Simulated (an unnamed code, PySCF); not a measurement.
Gas-phase reaction in SMILES: N.[H] (NH4) → [NH4+] + e-
Structures are relaxed separately at B3LYP-D3(BJ)/def2-TZVP in the unnamed code.
Geometry of the first species:
```xyz
5

N      0.1718     0.2172     0.1794
H     -0.2917    -0.4540     0.7796
H     -0.5334     0.6893    -0.3733
H      0.7830    -0.2884    -0.4502
H     -1.1605    -1.4673    -1.2118
```
Charge 0, spin multiplicity 2.

Property: adiabatic ionisation energy (electronic energy difference), in eV. Valence correlation only, unless marked. Open shells are spin-unrestricted. No spin-orbit coupling. No relativistic terms. CBS marks a two-point X^-3 extrapolation of the correlation energy; Hartree-Fock from the larger set.

CCSD(T)/CBS(cc-pVTZ,cc-pVQZ) (unnamed code) gives 4.38 eV.

Q: Another calculation gave 4.37 eV. Which level was it?
A. CAM-B3LYP/def2-TZVPD (unnamed code)
B. PBE-QIDH/def2-TZVPD (unnamed code)
C. HF/def2-TZVPD (PySCF)

A: B, PBE-QIDH/def2-TZVPD (unnamed code). The others give 4.48 (CAM-B3LYP), 4.15 (HF) eV.
